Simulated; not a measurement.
Results of a calculation; reference values are marked as such.
Species: Sb IV. Configuration: [Kr] 4d10 5d2 (not the ground configuration).

Code: a radial shooting solver on a logarithmic mesh with Libxc functionals. Model: scalar-relativistic Kohn-Sham, B86b exchange with PBE correlation, spin-polarised, spherical densities, finite nucleus; open shells are filled with parallel spins first (spin-orbit coupling, left out, can overturn this in heavy ions); Fermi nuclear charge, rms radius 4.6802 fm.

Energy parts (Ry):
part                        energy
total                 -12957.04969
kinetic                13551.13768
electron-nucleus      -31205.75975
Hartree                 5037.10268
exchange-correlation    -339.53030

Orbitals (lengths in bohr, moments of r in powers of bohr; r(90%) holds 90 % of the orbital's charge):
\begin{tabular}{lrrrrr}
orbital & occ. & eigenvalue (Ry) & r(90%) & <r> & <r^2> \\ \hline
1s up & 1 & -2230.366 & 0.0511 & 0.02842 & 0.001094 \\
1s down & 1 & -2230.366 & 0.0511 & 0.02842 & 0.001094 \\
2s up & 1 & -341.7378 & 0.189 & 0.1226 & 0.01773 \\
2s down & 1 & -341.7337 & 0.189 & 0.1226 & 0.01773 \\
2p up & 3 & -307.0862 & 0.174 & 0.1071 & 0.01401 \\
2p down & 3 & -307.0830 & 0.174 & 0.1071 & 0.01401 \\
3s up & 1 & -69.22259 & 0.486 & 0.3305 & 0.1249 \\
3s down & 1 & -69.22057 & 0.486 & 0.3305 & 0.1249 \\
3p up & 3 & -57.92444 & 0.494 & 0.3287 & 0.1253 \\
3p down & 3 & -57.92212 & 0.494 & 0.3287 & 0.1253 \\
3d up & 5 & -40.68122 & 0.481 & 0.3054 & 0.1106 \\
3d down & 5 & -40.67763 & 0.481 & 0.3054 & 0.1106 \\
4s up & 1 & -13.68842 & 1.14 & 0.7900 & 0.7053 \\
4s down & 1 & -13.67867 & 1.14 & 0.7900 & 0.7053 \\
4p up & 3 & -10.22567 & 1.25 & 0.8499 & 0.8236 \\
4p down & 3 & -10.21595 & 1.25 & 0.8498 & 0.8231 \\
4d up & 5 & -5.17363 & 1.54 & 1.009 & 1.194 \\
4d down & 5 & -5.16092 & 1.54 & 1.007 & 1.187 \\
5s up & 0 & -3.24901 & 2.85 & 1.981 & 4.396 \\
5s down & 0 & -3.17683 & 2.78 & 1.944 & 4.226 \\
5p up & 0 & -2.47737 & 3.31 & 2.296 & 5.907 \\
5p down & 0 & -2.37312 & 3.20 & 2.229 & 5.565 \\
5d up & 2 & -1.49870 & 4.42 & 3.073 & 10.58 \\
4f up & 0 & -1.06966 & 4.65 & 2.929 & 10.28 \\
6d up & 0 & -0.72027 & 8.43 & 6.002 & 40.33 \\
\end{tabular}

The highest occupied level is 5d up at -20.391 eV. The configuration is held as typed, so some empty levels lie below it. Spin moment in Bohr magnetons: 2.

Time and hardware: the run behind this took 0.22 s of wall time on one thread (processor not recorded).
